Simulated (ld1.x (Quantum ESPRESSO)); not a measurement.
# polonium (Po) RRKJ: all-electron and pseudo phase curves

```
Element                 : Po (Z = 84)
Generator               : ld1.x (Quantum ESPRESSO) 7.5
Type                    : norm-conserving RRKJ (Kleinman–Bylander form)
Functional              : PBEsol
Relativity              : scalar-relativistic
Frozen core             : [Xe] 4f14 5d10
Valence charge          : 6
Reference configuration : 6s2 6p3.5 (charge +0.5)
Partial waves           : 6p (bound): rc 1.90 bohr; 6s (bound): rc 1.80 bohr
Local potential         : the s channel
Core correction         : none
```

The phase is arctan(r·u′/u) with u = r·R(r), unwrapped; energies in Ry, scanned from -4 to 5 Ry. A pole is an energy at which the radial function vanishes at the test radius. The pseudo phase is shifted by a multiple of π to meet the all-electron one at the reference energy, and phase errors are pseudo minus all-electron; the curves can meet again beyond the range given. Levels narrower than the energy grid can be missing from the lists of poles.

Problem. For each channel, where are the poles, and over which energies does the pseudopotential scatter like the atom?

Solution.

```csv
channel,radius (bohr),reference energy (Ry),"poles, all-electron","poles, pseudo",unbroken range about the reference energy with phases within 0.05 rad,phase error 1 Ry above the reference energy (rad)
s,2.04,-1.53,1.94,1.71,below 4.0,-0.004
p,2.04,-0.68,4.80,3.87,below 4.1,-0.024
```

Note: ghost state, extra bound levels that the all-electron valence spectrum of the same l lacks: d at -2.44 eV. A true bound ghost makes a file unfit for plane-wave use.

Phases in the s channel:

```json
{"E (Ry)": "-4.00", "all-electron": "1.145", "pseudo": "1.140"}
{"E (Ry)": "-3.76", "all-electron": "1.108", "pseudo": "1.103"}
{"E (Ry)": "-3.52", "all-electron": "1.061", "pseudo": "1.056"}
{"E (Ry)": "-3.28", "all-electron": "1.002", "pseudo": "0.996"}
{"E (Ry)": "-3.04", "all-electron": "0.924", "pseudo": "0.918"}
{"E (Ry)": "-2.80", "all-electron": "0.818", "pseudo": "0.811"}
{"E (Ry)": "-2.56", "all-electron": "0.669", "pseudo": "0.663"}
{"E (Ry)": "-2.32", "all-electron": "0.457", "pseudo": "0.452"}
{"E (Ry)": "-2.08", "all-electron": "0.166", "pseudo": "0.162"}
{"E (Ry)": "-1.84", "all-electron": "-0.186", "pseudo": "-0.188"}
{"E (Ry)": "-1.60", "all-electron": "-0.526", "pseudo": "-0.526"}
{"E (Ry)": "-1.36", "all-electron": "-0.794", "pseudo": "-0.795"}
{"E (Ry)": "-1.12", "all-electron": "-0.986", "pseudo": "-0.987"}
{"E (Ry)": "-0.88", "all-electron": "-1.121", "pseudo": "-1.123"}
{"E (Ry)": "-0.64", "all-electron": "-1.219", "pseudo": "-1.222"}
{"E (Ry)": "-0.40", "all-electron": "-1.292", "pseudo": "-1.296"}
{"E (Ry)": "-0.16", "all-electron": "-1.348", "pseudo": "-1.353"}
{"E (Ry)": "0.08", "all-electron": "-1.392", "pseudo": "-1.398"}
{"E (Ry)": "0.32", "all-electron": "-1.429", "pseudo": "-1.436"}
{"E (Ry)": "0.56", "all-electron": "-1.459", "pseudo": "-1.467"}
{"E (Ry)": "0.80", "all-electron": "-1.484", "pseudo": "-1.494"}
{"E (Ry)": "1.04", "all-electron": "-1.507", "pseudo": "-1.517"}
{"E (Ry)": "1.28", "all-electron": "-1.526", "pseudo": "-1.538"}
{"E (Ry)": "1.52", "all-electron": "-1.544", "pseudo": "-1.557"}
{"E (Ry)": "1.76", "all-electron": "-1.560", "pseudo": "-1.575"}
{"E (Ry)": "2.00", "all-electron": "-1.575", "pseudo": "-1.591"}
{"E (Ry)": "2.24", "all-electron": "-1.588", "pseudo": "-1.607"}
{"E (Ry)": "2.48", "all-electron": "-1.601", "pseudo": "-1.622"}
{"E (Ry)": "2.72", "all-electron": "-1.613", "pseudo": "-1.637"}
{"E (Ry)": "2.96", "all-electron": "-1.625", "pseudo": "-1.652"}
{"E (Ry)": "3.20", "all-electron": "-1.636", "pseudo": "-1.667"}
{"E (Ry)": "3.44", "all-electron": "-1.647", "pseudo": "-1.683"}
{"E (Ry)": "3.68", "all-electron": "-1.659", "pseudo": "-1.700"}
{"E (Ry)": "3.92", "all-electron": "-1.670", "pseudo": "-1.718"}
{"E (Ry)": "4.16", "all-electron": "-1.681", "pseudo": "-1.738"}
{"E (Ry)": "4.40", "all-electron": "-1.693", "pseudo": "-1.760"}
{"E (Ry)": "4.64", "all-electron": "-1.705", "pseudo": "-1.786"}
{"E (Ry)": "4.88", "all-electron": "-1.718", "pseudo": "-1.816"}
```

The phases are scanned on a grid, which can step over a narrow ghost, so a range of agreement may be shorter than given.

The run behind this took 2.9 s (wall time) on one thread (processor not recorded).
